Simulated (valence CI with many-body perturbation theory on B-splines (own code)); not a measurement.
E1 line list for Mt¹⁰³⁺

Level of theory: valence CI with perturbative core correlation (CI+MBPT): four valence electrons over a frozen Dirac-Fock core [He], a basis of 11 s, 11 p, 10 d, 8 f, 5 g, 2 h functions for each j, with the one-electron correlation potential Σ1 (screened to all orders), the two-electron term Σ2, the three-electron term Σ3, Breit, model QED; selected single and double excitations, second order for the rest, scaled by the run's own slope (own B-spline code, finite nucleus).

The last digits are not significant, and no measured levels were compared; by estimate large intervals hold to a few tenths of a per cent, small ones and those within an open d or f shell to about a per cent. Among the levels kept, up to 1400 cm⁻¹ of a level comes from second order outside the variational space, and about a tenth of that is noise between levels of different J, which matters for small intervals.

Lines 1 to 50 of 600 in falling wavelength, among levels below 337370 × 10³ cm⁻¹, chosen from the strongest by gf and those to the six lowest levels. Wavelengths and rates use the calculated energies. Electric multipoles are in the length gauge with retardation, E1 and E2 with the static RPA response of the core. Weak lines are less certain than strong ones. Lines between different terms over intervals too small for the method are left out, as are lines whose strength nearly cancels. Where a level lies close to another of its J and parity, the split of strength between their lines is uncertain. The highest levels of a list are the least certain.

Levels are named by their leading jj configuration (3d3/2^4 stands for four electrons in 3d with j = 3/2), which in mixed levels can hold well under half, so a name can repeat and another be missing. Letters in brackets count levels of one name in rising energy.

| λ vac (nm) | Upper | Lower | A (s⁻¹) | S (a.u.) |
| --- | --- | --- | --- | --- |
| 46.69 | (2s^2 2p1/2 5p1/2) J=1 | (2s^2 2p1/2 5s) J=1 | 2.15e+08 | 3.23e-02 |
| 42.77 | (2s^2 2p1/2 5p1/2) J=1 | (2s^2 2p1/2 5s) J=0 | 2.63e+08 | 3.04e-02 |
| 21.95 | (2s^2 2p1/2 4p1/2) J=1 | (2s^2 2p1/2 4s) J=1 | 1.44e+09 | 2.26e-02 |
| 19.25 | (2s 2p1/2^2 4p1/2) J=1 | (2s 2p1/2^2 4s) J=1 | 2.16e+09 | 2.29e-02 |
| 13.86 | (2s^2 2p1/2 4p1/2) J=0 | (2s^2 2p1/2 4s) J=1 | 8.86e+09 | 1.16e-02 |
| 12.58 | (2s 2p1/2 2p3/2 3p1/2) J=3 | (2s 2p1/2 2p3/2 3s) J=2 [b] | 1.40e+09 | 9.65e-03 |
| 9.961 | (2p1/2^2 2p3/2 3p1/2) J=2 | (2p1/2^2 2p3/2 3s) J=1 | 3.01e+09 | 7.33e-03 |
| 9.809 | (2s 2p1/2^2 4f7/2) J=3 | (2s 2p1/2^2 4d5/2) J=2 | 1.99e+10 | 6.48e-02 |
| 9.322 | (2s 2p1/2^2 4f7/2) J=4 | (2s 2p1/2^2 4d5/2) J=3 | 2.43e+10 | 8.76e-02 |
| 9.292 | (2s^2 2p1/2 4f7/2) J=4 | (2s^2 2p1/2 4d5/2) J=3 | 2.45e+10 | 8.74e-02 |
| 9.227 | (2s^2 2p1/2 4f7/2) J=3 | (2s^2 2p1/2 4d5/2) J=2 | 2.38e+10 | 6.47e-02 |
| 8.852 | (2p1/2^2 2p3/2 3p1/2) J=2 | (2p1/2^2 2p3/2 3s) J=2 | 4.47e+09 | 7.65e-03 |
| 8.808 | (2s 2p1/2 2p3/2 3p1/2) J=2 [c] | (2s 2p1/2 2p3/2 3s) J=1 [b] | 3.55e+09 | 5.99e-03 |
| 8.662 | (2p1/2^2 2p3/2 3p1/2) J=1 | (2p1/2^2 2p3/2 3s) J=2 | 7.82e+09 | 7.53e-03 |
| 8.598 | (2s^2 2p1/2 3p1/2) J=1 | (2s^2 2p1/2 3s) J=1 | 6.12e+09 | 5.76e-03 |
| 8.072 | (2s 2p1/2 2p3/2 3p1/2) J=3 | (2s 2p1/2 2p3/2 3s) J=3 | 5.20e+09 | 9.45e-03 |
| 7.859 | (2s 2p1/2 2p3/2 3p1/2) J=1 [a] | (2s 2p1/2 2p3/2 3s) J=2 [a] | 9.92e+09 | 7.13e-03 |
| 7.471 | (2s 2p1/2 2p3/2 3p1/2) J=2 [a] | (2s 2p1/2 2p3/2 3s) J=2 [a] | 6.27e+09 | 6.45e-03 |
| 7.423 | (2s 2p1/2^2 3p1/2) J=1 | (2s 2p1/2^2 3s) J=1 | 1.04e+10 | 6.27e-03 |
| 7.282 | (2s^2 2p3/2 3p1/2) J=2 | (2s^2 2p3/2 3s) J=1 | 7.83e+09 | 7.46e-03 |
| 6.624 | (2s^2 2p3/2 3p1/2) J=2 | (2s^2 2p3/2 3s) J=2 | 1.03e+10 | 7.38e-03 |
| 6.540 | (2s^2 2p3/2 3p1/2) J=1 | (2s^2 2p3/2 3s) J=2 | 1.76e+10 | 7.28e-03 |
| 5.274 | (2s 2p1/2 2p3/2 3p1/2) J=1 [c] | (2s 2p1/2 2p3/2 3s) J=2 [c] | 2.22e+10 | 4.83e-03 |
| 4.809 | (2s^2 2p1/2 3p1/2) J=0 | (2s^2 2p1/2 3s) J=1 | 6.07e+10 | 3.33e-03 |
| 4.744 | (2s 2p1/2 2p3/2 3p1/2) J=2 [b] | (2s 2p1/2 2p3/2 3s) J=3 | 3.53e+10 | 9.29e-03 |
| 4.627 | (2s^2 2p1/2 4f5/2) J=2 | (2s^2 2p1/2 4d3/2) J=1 | 1.64e+11 | 4.00e-02 |
| 4.573 | (2s 2p1/2^2 4f5/2) J=3 | (2s 2p1/2^2 4d3/2) J=2 | 1.90e+11 | 6.28e-02 |
| 4.535 | (2s 2p1/2^2 4f5/2) J=2 | (2s 2p1/2^2 4d3/2) J=2 | 2.00e+10 | 4.61e-03 |
| 4.519 | (2s 2p1/2^2 4f5/2) J=2 | (2s 2p1/2^2 4d3/2) J=1 | 1.77e+11 | 4.04e-02 |
| 4.458 | (2s^2 2p1/2 4f5/2) J=3 | (2s^2 2p1/2 4d3/2) J=2 | 2.05e+11 | 6.28e-02 |
| 4.436 | (2s^2 2p1/2 4f5/2) J=2 | (2s^2 2p1/2 4d3/2) J=2 | 2.06e+10 | 4.43e-03 |
| 4.196 | (2s 2p1/2^2 4d5/2) J=3 | (2s 2p1/2^2 4p3/2) J=2 | 4.14e+11 | 1.06e-01 |
| 4.150 | (2s 2p1/2^2 4d5/2) J=2 | (2s 2p1/2^2 4p3/2) J=1 | 3.83e+11 | 6.76e-02 |
| 4.145 | (2s^2 2p1/2 4d5/2) J=2 | (2s^2 2p1/2 4p3/2) J=2 | 4.18e+10 | 7.35e-03 |
| 4.138 | (2s^2 2p1/2 4d5/2) J=3 | (2s^2 2p1/2 4p3/2) J=2 | 4.27e+11 | 1.05e-01 |
| 4.119 | (2s^2 2p1/2 4d5/2) J=2 | (2s^2 2p1/2 4p3/2) J=1 | 3.87e+11 | 6.66e-02 |
| 4.068 | (2s 2p1/2^2 4d5/2) J=2 | (2s 2p1/2^2 4p3/2) J=2 | 4.26e+10 | 7.08e-03 |
| 3.037 | (2s 2p1/2 2p3/2^2) J=2 [a] | (2s^2 2p3/2^2) J=2 | 4.67e+09 | 3.23e-04 |
| 2.777 | (2s 2p1/2 2p3/2^2) J=3 | (2s^2 2p3/2^2) J=2 | 1.98e+10 | 1.46e-03 |
| 2.420 | (2s 2p1/2^2 3d5/2) J=3 | (2s^2 2p1/2 3d5/2) J=2 | 5.22e+10 | 2.56e-03 |
| 2.417 | (2s 2p1/2^2 4f7/2) J=4 | (2s^2 2p1/2 4f7/2) J=3 | 2.98e+10 | 1.87e-03 |
| 2.403 | (2s 2p1/2^2 4f7/2) J=3 | (2s^2 2p1/2 4f7/2) J=4 | 4.22e+10 | 2.02e-03 |
| 2.385 | (2s 2p1/2^2 4p3/2) J=2 | (2s^2 2p1/2 4p3/2) J=1 | 5.90e+10 | 1.98e-03 |
| 2.370 | (2s 2p1/2^2 4d5/2) J=2 | (2s^2 2p1/2 4d5/2) J=3 | 5.02e+10 | 1.65e-03 |
| 2.311 | (2s 2p1/2^2 3d5/2) J=2 | (2s^2 2p1/2 3d5/2) J=3 | 5.28e+10 | 1.61e-03 |
| 2.288 | (2s 2p1/2^2 2p3/2) J=2 | (2s^2 2p1/2 2p3/2) J=2 | 3.17e+10 | 9.37e-04 |
| 2.246 | (2s 2p1/2^2 2p3/2) J=2 | (2s^2 2p1/2 2p3/2) J=1 | 3.46e+10 | 9.67e-04 |
| 1.971 | (2s 2p1/2 2p3/2^2) J=2 [b] | (2s^2 2p3/2^2) J=2 | 3.75e+10 | 7.08e-04 |
| 1.963 | (2s 2p1/2 2p3/2^2) J=1 [a] | (2s^2 2p3/2^2) J=2 | 5.22e+10 | 5.85e-04 |
| 1.947 | (2s 2p1/2 2p3/2^2) J=1 [b] | (2s^2 2p3/2^2) J=2 | 2.55e+09 | 2.79e-05 |

The calculation behind this took 1.7 min of wall time on one thread of Arm Neoverse V1. The host was shared with other jobs, which can slow a run.
